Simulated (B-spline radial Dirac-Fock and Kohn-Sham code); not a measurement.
## Muonic X-ray lines of ⁸¹Br

Nucleus: ⁸¹Br, Fermi distribution (skin thickness 2.3 fm), rms radius 4.1599 fm (measured, Angeli and Marinova 2013).

Input file task.json (cfg lists n, l and occupation; rrms is the nuclear radius in fm):

```json
{"items": [{
  "Z": 35,
  "q": 0,
  "cfg": [[1, 0, 2], [2, 0, 2], [2, 1, 6], [3, 0, 2], [3, 1, 6], [3, 2, 10], [4, 0, 2], [4, 1, 5]],
  "A": 81,
  "rrms": 4.1599,
  "do": "muonic",
  "nuclei": [[81, 80.916288, 4.1599, "measured", "fermi"]]
}]}
```

Command: `python xray2_run.py task.json out`

Calculated with a radial finite-basis atomic code, using the Dirac equation of a negative muon with reduced mass in the field of a spherical finite nucleus, with the Uehling potential to all orders; nuclear polarisation, deformation, hyperfine structure, self-energy, higher-order vacuum polarisation, relativistic recoil and electron screening are left out.

| transition | energy (keV) | point nucleus, no QED (keV) |
| --- | --- | --- |
| 2p3/2 → 1s1/2 | 2053 | 2636 |
| 2p1/2 → 1s1/2 | 2040 | 2621 |
| 3p3/2 → 1s1/2 | 2534 | 3115 |
| 3d5/2 → 2p3/2 | 482.5 | 480.8 |
| 3d3/2 → 2p1/2 | 494.0 | 494.0 |
| 4f7/2 → 3d5/2 | 168.4 | 167.8 |
| 4f5/2 → 3d3/2 | 169.5 | 168.9 |
| 5g9/2 → 4f7/2 | 77.75 | 77.56 |
| 6h11/2 → 5g9/2 | 42.17 | 42.11 |

The 2p fine-structure splitting is 12.85 keV, and 2s lies 79.75 keV above 2p1/2.
